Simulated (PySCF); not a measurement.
A compound of formula C26H14N4 has these computed shifts in ppm, with the number of atoms in brackets (GIAO PBE/pcSseg-1, gas phase, PySCF SCF with an in-house response code, fitting set def2-universal-JFIT, grid level 2, non-relativistic, on the GFN2-xTB geometry; 13C, 1H against isolated TMS; 15N against isolated NH3).

15N: 482.6 (1), 471.6 (1), 358.0 (1), 329.2 (1)
1H: 12.20 (1), 10.55 (1), 10.09 (1), 9.74 (1), 9.62 (1), 9.49 (1), 9.16 (1), 8.52 (1), 8.30 (1), 8.19 (1), 7.96 (1), 7.96 (1), 7.70 (1), 7.49 (1)
13C: 154.9 (1), 153.4 (1), 149.2 (1), 147.8 (1), 147.0 (1), 144.2 (1), 135.5 (1), 135.1 (1), 134.3 (1), 134.1 (1), 133.1 (1), 132.4 (1), 132.3 (1), 132.2 (1), 132.0 (1), 131.9 (1), 131.3 (1), 129.4 (1), 129.1 (1), 128.7 (1), 127.3 (1), 127.1 (1), 126.4 (1), 125.9 (1), 122.5 (1), 118.5 (1)

Problem. Which structure gave them?

Solution. c1ccc2c(c1)cnc1c3ccnnc3c3c4ccncc4c4ccccc4c3c21. Other isomers were not compared.

Time and hardware: the PBE/pcSseg-1 NMR shielding run behind this (44 atoms in its input) took 65 s of wall time on 2 threads of Intel Xeon Platinum 8375C, with a peak memory of 1.4 GiB. The host was shared with other jobs, which can slow a run.
